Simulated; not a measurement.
Es95+, configuration [He] 2s2.

Method: scalar-relativistic Kohn-Sham, SCAN, spin-polarised, spherical densities, finite nucleus; meta-GGA in the generalised Kohn-Sham scheme; Fermi nuclear charge, rms radius 5.85 fm (estimated from 0.836 A^(1/3) + 0.57 fm); computed with a radial shooting solver on a logarithmic mesh with Libxc functionals.

Energy parts (eV):
total: -391082.34
kinetic: 549656.23
electron-nucleus: -946062.86
Hartree: 8195.55
exchange-correlation: -2871.27

Orbitals (lengths in bohr, moments of r in powers of bohr; r(max) is where P^2 peaks):
orbital  occ.  eigenvalue (eV)      <r^2>  <1/r>      <r>    r(max)
1s          2        -153044.5  0.0002096  141.2  0.01215  0.007052
2s          2        -38900.10   0.002922  34.51  0.04953   0.04209

The highest occupied level is 2s at -38900 eV. Summed over all electrons, <r^2> = 0.006264 bohr^2, which gives a Langevin (diamagnetic) susceptibility term of -0.00496 x 10^-6 cm^3/mol. The electron density at the nucleus is 1.217e+07 e/bohr^3 (large components only). The density falls to 0.001 e/bohr^3 at r = 0.21 bohr. For comparison, the ionisation energy in NIST's Atomic Spectra Database is 38900 eV (theoretical). In exact Kohn-Sham theory the highest level is minus the ionisation energy, but local and semilocal functionals leave it too shallow, through self-interaction and a potential that decays too fast; potentials with the right tail come closer.

Beside tabulated values, note that scalar-relativistic runs lack spin-orbit coupling.

The run behind this needed 0.11 s of wall time on one thread (processor not recorded).
